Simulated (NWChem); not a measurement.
Species: C4H10N, doublet; SMILES CC(C)(C)[NH]

```xyz
15

C     -1.2576     0.6633    -0.5265
C     -0.0003    -0.0155     0.0667
C      1.2731     0.6286    -0.5316
C     -0.0211    -1.5253    -0.2245
N      0.0066     0.1658     1.5127
H     -1.3137     0.4863    -1.6072
H     -2.1674     0.2625    -0.0668
H     -1.2367     1.7474    -0.3607
H      2.1739     0.1814    -0.0982
H      1.3035     0.4770    -1.6172
H      1.2975     1.7081    -0.3389
H      0.8548    -2.0108     0.2188
H     -0.9149    -1.9854     0.2102
H     -0.0189    -1.7217    -1.3029
H      0.0110     1.1876     1.6698
```
Atoms are numbered in this order, from 1.

Program: NWChem. Spin-unrestricted. Medium grid unless said otherwise, to which SCAN and Minnesota functionals are sensitive. The geometry was optimised at B3LYP/6-31G* (spherical d), spin-unrestricted. No stability test was run on the SCF state. Total energies of different functionals are on different scales.

```
level            energy (Ha)  highest occupied level (eV)  lowest empty minus highest occupied level, either spin (eV)  dipole (D)   <S²>
---------------  -----------  ---------------------------  -----------------------------------------------------------  ----------  -----
B3LYP/def2-TZVP    -213.2256                        -7.34                                                         4.72        1.91  0.754
PBE/def2-TZVP      -212.9192                        -6.01                                                         2.35        1.91  0.753
PW91/def2-TZVP     -213.1156                        -6.07                                                         2.38        1.91  0.753
KT2/def2-TZVP      -216.8853                        -6.13                                                         2.74        1.82  0.755
PBE0/def2-TZVP     -212.9549                        -7.56                                                         5.46        1.89  0.754
MN15/def2-TZVP     -212.9330                        -8.17                                                         6.60        1.92  0.753
N12/def2-TZVP      -213.1625                        -5.84                                                         2.62        1.90  0.755
B97-D/def2-TZVP    -213.0737                        -6.02                                                         2.49        1.90  0.755
BLYP/def2-TZVP     -213.0981                        -5.85                                                         2.21        1.92  0.753
```
